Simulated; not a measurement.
Reactions of BrCdH₃OSi (`[SiH3][O][Cd][Br]`).

Gas-phase electronic energies from the program, PBE0-D4/def2-TZVP geometries. CCSD(T)/CBS adds triple-zeta CCSD(T) − MP2 to the extrapolated MP2 energy (def2 sets, frozen cores). Functionals use def2-TZVPP. def2 core potentials past Kr. For Br, Cd, Sb outer-core shells are correlated without core-valence functions, which leaves a few kJ/mol of doubt a bond. Scalar relativity is left out up to krypton. Each species was taken in one conformer, which may not be the lowest.

| reaction | ωB97M-V (eV) | CCSD/CBS(def2) (eV) | B2PLYP (eV) |
| --- | --- | --- | --- |
| `[SiH3][O][Cd][Br]` + `B[SiH2]Cl` → `[SiH3]B[SiH2]Cl` + `[OH][Cd][Br]` | 1.21 | 1.23 | 1.25 |
| `[SiH3][O][Cd][Br]` + `[NH2][SbH2]` → `[SiH3][NH][SbH2]` + `[OH][Cd][Br]` | 0.52 | 0.51 | 0.55 |
| `[SiH3][O][Cd][Br]` + `OB1N[SiH2]1` → `[SiH3]OB1N[SiH2]1` + `[OH][Cd][Br]` | 0.12 | 0.10 | 0.11 |
| `[SiH3][O][Cd][Br]` + `[OH][Al]([OH])[F]` → `[OH][Al]([F])[O][SiH3]` + `[OH][Cd][Br]` | 0.00 | -0.02 | -0.01 |
| `[SiH3][O][Cd][Br]` + `C=C[SiH](C)O` → `C=C[SiH](C)O[SiH3]` + `[OH][Cd][Br]` | 0.00 | -0.02 | 0.00 |
| `[SiH3][O][Cd][Br]` + `[NH2][Al]([OH])[SH]` → `[NH2][Al]([SH])[O][SiH3]` + `[OH][Cd][Br]` | -0.05 | -0.07 | -0.06 |

Task: Give the CCSD(T)/CBS values in the same order. (Estimate.)

Result: Computed: 1.18, 0.49, 0.09, -0.02, -0.03, -0.07 eV.

Largest T1 diagnostic: 0.014, for `[OH][Cd][Br]`.

Wall-clock times of runs on species here: PBE0-D4/def2-TZVP vibrational analysis (13 runs), 32 s to 7.6 min each. They ran on 2 to 4 threads of various AMD EPYC, Arm Neoverse and Intel Xeon processors (where recorded), plus one NVIDIA H100 GPU for one of the runs. Some shared hosts and GPUs; development build.
